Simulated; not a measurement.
Species: Ge III. Configuration: [Ne] 3s2 3p4 3d10 4s2 4d2 (not the ground configuration). Calculated with a radial shooting solver on a logarithmic mesh with Libxc functionals: Dirac Kohn-Sham, PBE, spin-unpolarised, spherical densities, finite nucleus; open shells fill j = l - 1/2 first; Fermi nuclear charge, rms radius 4.0742 fm.

X-ray form factor f0, the Fourier transform of the density (f0(0) = 30):

sin(theta)/lambda (1/angstrom),f0 (electrons)
0.05,29.397
0.1,27.912
0.15,26.136
0.2,24.411
0.25,22.809
0.3,21.304
0.4,18.500
0.5,15.957
0.6,13.720
0.8,10.296
1,8.160
1.25,6.656
1.5,5.745
2,4.371

Run time: the calculation behind this took 0.1 s of wall time on one thread (processor not recorded).
